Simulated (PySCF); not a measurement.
# Radial density of At (astatine, neutral)

UHF, [Xe] 4f14 5d10 6s2 6p4 6d1, one real determinant (an excited configuration). All numbers are calculated (PySCF 2.14, scalar relativity by spin-free X2C-1e, in aug-cc-pVTZ-DK3).

```
r (bohr)  4πr²ρ (e/bohr)  4πr²(ρα − ρβ)
  0.0145           111.5         0.0095
  0.0244           112.1         0.0221
  0.0411           159.4         0.0181
  0.0691           135.9        -0.0053
   0.116           148.9         0.0389
   0.196           103.5        -0.0003
   0.329           106.0         0.0704
   0.553           44.37         0.0874
   0.931           24.96         0.0274
    1.57           7.367         0.6002
    2.63           2.576         1.0490
    4.43          0.5154         0.3833
    7.45         0.03402         0.0326
```

Densities and radii are taken from the X2C orbitals without a picture-change correction, which distorts them close to the nucleus.

⟨L²⟩ = 8.07 against 12 for a pure F term, so this real determinant mixes terms. Spin-orbit coupling is strong in this species (close to jj coupling), so the high-spin LS determinant is a model state, not a physical level. The outer electron is Rydberg-like, and this basis confines it to a smaller radius and binds it less than a complete one would.

**Question.** Where is the radial spin density 4πr²(ρα − ρβ) most negative, and why is it negative at all?

**Answer.** Around r = 0.0691 bohr, down to -0.0053 e/bohr: exchange with the open shell polarises the paired shells in an unrestricted calculation.
